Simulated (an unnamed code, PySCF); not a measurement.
Gas-phase reaction 2 R1 → P1, each structure at its B3LYP-D3(BJ)/def2-TZVP stationary point, reached from a drawn start (curvature not checked).
P1, F2H2 (SMILES F.F) (charge 0, multiplicity 1):
```xyz
4

F     -1.667    -0.108     0.000
H     -0.756    -0.305     0.000
F      1.047    -0.227     0.000
H      1.377     0.640     0.000
```
R1, HF (SMILES F) (charge 0, multiplicity 1, Z-matrix in Å and degrees):
```
F
H 1 0.9245
```

P less R. No zero-point or thermal terms. One arrangement of each flexible species, with no search for the lowest. No counterpoise correction.

Frozen-core correlation throughout. CBS(a, b) extrapolates the correlation energy as X⁻³ and adds the Hartree–Fock energy of set b.

Codes used: the unnamed code with Gaussian orbitals; PySCF for the D3/D4 terms. No computed number here is a measurement.

PBE/def2-TZVPPD gives -4.75 kcal/mol for the reaction energy.

**Question.** Where do these levels fall relative to PBE: PBE-D3(BJ)/def2-TZVPPD, r2SCAN/def2-TZVPPD, PBE0/def2-TZVPPD, wB97M-V/def2-TZVPPD, B2PLYP/def2-TZVPPD, MP2/CBS(aug-cc-pVTZ, aug-cc-pVQZ), CCSD(T)/CBS(aug-cc-pVTZ, aug-cc-pVQZ).

**Answer.** PBE-D3(BJ)/def2-TZVPPD -0.24; r2SCAN/def2-TZVPPD -0.27; PBE0/def2-TZVPPD 0.12; wB97M-V/def2-TZVPPD 0.11; B2PLYP/def2-TZVPPD 0.20; MP2/CBS(aug-cc-pVTZ, aug-cc-pVQZ) 0.18; CCSD(T)/CBS(aug-cc-pVTZ, aug-cc-pVQZ) 0.12 kcal/mol. 5 of 7 lie above PBE; the widest gap is to r2SCAN/def2-TZVPPD.
